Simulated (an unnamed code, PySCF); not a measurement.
3-silylpropylsilane (C₃H₁₂Si₂), SMILES C(CC[SiH3])[SiH3].

The structure is a stationary point at ωB97X-D3(BJ)/def2-SVP. One conformer was computed; it need not be the lowest.

Vertical ionisation energy (IE) and electron affinity (EA) in eV. Rows of orbital energies are one-electron estimates. Where ΔSCF, EOM or ADC give a negative EA the extra electron is unbound and the value depends on the basis.

| level | IE | EA |
|---|---|---|
| −ε(HOMO), −ε(LUMO), CAM-B3LYP/def2-TZVP (PySCF) | 9.78 | -1.39 |
| −ε(HOMO), −ε(LUMO), PBE/def2-TZVP (PySCF) | 7.13 | 0.32 |
| ΔSCF, CAM-B3LYP/def2-SVPD (unnamed code), final states of multiplicity 2 and 2 | 10.50 | -1.58 |
| ΔSCF, PBE/def2-SVPD (unnamed code), final states of multiplicity 2 and 2 | 9.76 | -1.20 |

**Question.** What vertical singlet–triplet gap does ΔSCF give with CAM-B3LYP/def2-SVPD (unnamed code) and with PBE/def2-SVPD (unnamed code)? (An estimate is asked for; the answer gives what the named calculation found.)

**Answer.** 7.81 and 6.76 eV (triplet above singlet where positive).
